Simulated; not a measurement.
Rn I, 86 electrons, occupied as [Rn]. All-electron calculation, Dirac Kohn-Sham, PBE, spin-unpolarised, spherical densities, point nucleus. Program: a radial shooting solver on a logarithmic mesh with Libxc functionals.

Spin-orbit splittings of the eigenvalues, e(l+1/2) - e(l-1/2), with zeta = 2 splitting/(2l+1) and mean radii in bohr:

| shell | occ. | splitting (eV) | zeta (eV) | <r> j=l-1/2 | <r> j=l+1/2 |
|---|---|---|---|---|---|
| 2p | 6 | 2752 | 1834 | 0.05102 | 0.06045 |
| 3p | 6 | 622.4 | 414.9 | 0.1532 | 0.1703 |
| 3d | 10 | 130.2 | 52.10 | 0.1475 | 0.1526 |
| 4p | 6 | 156.4 | 104.3 | 0.3563 | 0.3915 |
| 4d | 10 | 29.13 | 11.65 | 0.3924 | 0.4034 |
| 4f | 14 | 7.040 | 2.011 | 0.4044 | 0.4102 |
| 5p | 6 | 32.68 | 21.79 | 0.8116 | 0.8957 |
| 5d | 10 | 4.416 | 1.766 | 1.058 | 1.093 |
| 6p | 6 | 3.553 | 2.368 | 2.235 | 2.596 |

Run time: the run behind this took 0.25 s on one thread (processor not recorded).
